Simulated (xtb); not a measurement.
Molecule: InBr₂, charge 1, multiplicity 1. SMILES: [Br][In+][Br]

Atoms: In1, Br2, Br3. Bonds: In1-Br2, In1-Br3.

Optimised bond lengths (Å) and angles (degrees) at several levels: GFN-FF with xtb; GFN1-xTB with xtb; GFN2-xTB with xtb.

```csv
coordinate,GFN-FF,GFN1-xTB,GFN2-xTB
In1-Br2,2.561,2.511,?
Br2-In1-Br3,180.0,180.0,?
```

Fill in the missing entries.


- In1-Br2, GFN2-xTB: 2.512
- Br2-In1-Br3, GFN2-xTB: 180.0
